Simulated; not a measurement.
# Redistribution: CHBr3 + CBr2Cl2 → CHBr2Cl + CBr3Cl

Species: CHBr3 (bromoform) `BrC(Br)Br`, singlet; CBr2Cl2 (dibromodichloromethane) `ClC(Cl)(Br)Br`, singlet; CHBr2Cl (chlorodibromomethane) `ClC(Br)Br`, singlet; CBr3Cl (tribromochloromethane) `ClC(Br)(Br)Br`, singlet. The partners trade Br for Cl; both sit on C, so the bond types are kept.

Shapes, held fixed at every level: PBE0-D4/def2-TZVP. Programs: an electronic-structure code. The zero-point and thermal change to 298 K, harmonic and unscaled (PBE0-D4/def2-TZVP), is +0.2 kJ/mol.

| level | kind | ΔH(298 K) (kJ/mol) | less CCSD(T)/def2-TZVPP | core time (sum over the molecules) |
| --- | --- | --- | --- | --- |
| HF/def2-TZVPP | Hartree–Fock | +2.5 | +1.1 | – |
| PBE-D4/def2-TZVPP | GGA | +1.1 | -0.3 | 33 s |
| PBE0-D4/def2-TZVPP | global hybrid | +1.4 | 0.0 | 54 s |
| wB97X-V/def2-TZVPP | range-separated hybrid | +1.7 | +0.3 | 2 min |
| B2PLYP/def2-TZVPP | double hybrid | +1.4 | 0.0 | 84 s |
| CCSD/def2-SVP | coupled cluster or CI | +2.6 | +1.2 | – |
| CCSD(T)/def2-TZVPP | coupled cluster or CI | +1.4 | 0.0 | 14 min |

The highest level, CCSD(T)/def2-TZVPP, gives ΔH(298 K) = +1.4 kJ/mol; the levels span +1.1 to +2.6. That is about zero within the method's error. The column of differences is taken from that level and isn't an error. No measured value is set beside it here. Relativity is left out for Br. Outer-core shells of Br are correlated in most correlated rows, in sets that cover them unevenly. Core time is wall time times threads, on shared x86 and Arm servers, and rough.

Timing: 28 timed runs behind this (inputs of 5 atoms) took 1.9 s to 2.4 min of wall time each (median 6.5 s), on 2 to 4 threads of AMD EPYC 7R13 or Arm Neoverse V1 (where recorded), plus one NVIDIA H100 GPU for 3 of the runs. Some hosts and some GPUs were shared, so the times are rough. The program was a development build.
